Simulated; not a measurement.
`FBOC(F)(F)F` + `BO` → `BOBF` + `OC(F)(F)F` at 298.15 K and 1 bar (ligand exchange at a B–O bond).

Isolated molecules relaxed with PBE0-D4/def2-TZVP; ΔE leaves out vibrations. CCSD(T)/CBS is the MP2 limit (def2-TZVPP, def2-QZVPP) plus CCSD(T) − MP2 in def2-TZVPP, frozen cores. This one scheme is used for every species. Each species was taken in one conformer, which may not be the lowest.

| species | CCSD(T)/CBS energy (Eh) | H − E (kJ/mol) | S (J/(mol·K)) |
| --- | --- | --- | --- |
| `FBOC(F)(F)F` | -537.90160 | 112.9 | 340.8 |
| `BO` | -101.80414 | 103.5 | 230.4 |
| `BOBF` | -226.48924 | 124.6 | 290.2 |
| `OC(F)(F)F` | -413.21409 | 90.7 | 289.8 |

H − E and S are ideal-gas, rigid-rotor, harmonic terms from PBE0-D4/def2-TZVP, for one conformer and one mirror image of each species. 1 Eh = 2625.50 kJ/mol, R = 8.31446 J/(mol·K).

**Question.** By hand: ΔE, ΔH, ΔS and ΔG.

**Answer.** ΔE = (-226.48924) + (-413.21409) − (-537.90160) − (-101.80414) = 0.00241 Eh = 6.3 kJ/mol. Δ(H − E) = 124.6 + 90.7 − 112.9 − 103.5 = -1.1, so ΔH = 5.2 kJ/mol. ΔS = 290.2 + 289.8 − 340.8 − 230.4 = 8.8 J/(mol·K). ΔG = 5.2 − 298.15 × (8.8)/1000 = 2.6 kJ/mol.

**Question.** By hand: the equilibrium constant, and the temperature at which ΔG would vanish if ΔH and ΔS stayed fixed.

**Answer.** log₁₀ K = −ΔG/(RT ln 10) = -0.5. ΔG = 0 at ΔH/ΔS = 591 K, though so small a ΔH makes that figure unsure.

TΔS isn't small against ΔH here. The sign of ΔG lies within the doubt. A doubt of 5 kJ/mol in ΔE shifts log₁₀ K by 0.9 here. Other conformers and mirror images would add mixing entropy, several J/(mol·K) or more a flexible species. These are equilibria of isolated gas molecules and say nothing of rates. Largest T1 diagnostic: 0.014 (customary marks: 0.02 for closed shells, 0.045 for open ones).

Wall-clock times of runs on species here (5 to 8 atoms): PBE0-D4/def2-TZVPP single point (4 runs), 0.65 to 1.8 s each; PBE0-D4/def2-TZVP relaxation (4 runs), 3.9 to 16 s each; CCSD(T)/def2-TZVPP single point (4 runs), 2.5 s to 2 min each; PBE0-D4/def2-TZVP vibrational analysis (4 runs), 13 to 83 s each. They ran on 2 to 4 threads of Arm Neoverse V1 or Intel Xeon Platinum 8488C (where recorded). Some hosts were shared with other jobs. The program was a development build.
